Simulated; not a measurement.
The numbers below are computed, except where a source is named.
Correlation energies from several functionals, in hartree. Species: H 1s1; Mg [Ne] 3s2; Cs [Xe] 6s1; Re2+ [Xe] 4f14 5d5. Level of theory: non-relativistic Kohn-Sham, exchange-only B88, spin-polarised, spherical densities, point nucleus (a radial shooting solver on a logarithmic mesh with Libxc functionals). Every spin shell is full or empty, so the densities are truly spherical. Functionals are evaluated on that one density, not self-consistently.

| functional | H | Mg | Cs | Re2+ |
|---|---|---|---|---|
| PW92 | -0.021969 | -0.88675 | -5.2559 | -7.5858 |
| PZ | -0.022110 | -0.88416 | -5.2566 | -7.5853 |
| Chachiyo | -0.021996 | -0.86963 | -5.1886 | -7.4979 |
| PBE | -0.0056752 | -0.40781 | -2.9535 | -4.4319 |
| PBEsol | -0.0076321 | -0.48224 | -3.3387 | -4.9664 |
| AM05 | -0.019187 | -0.79719 | -4.9023 | -7.1442 |
| OP (B88) | 0 | -0.44311 | -2.6979 | -3.8523 |
| TPSS | 0 | -0.41241 | -2.9539 | -4.4265 |

Cost: 4 timed runs behind this took 0.09 to 0.4 s of wall time each, on one thread (processor not recorded).
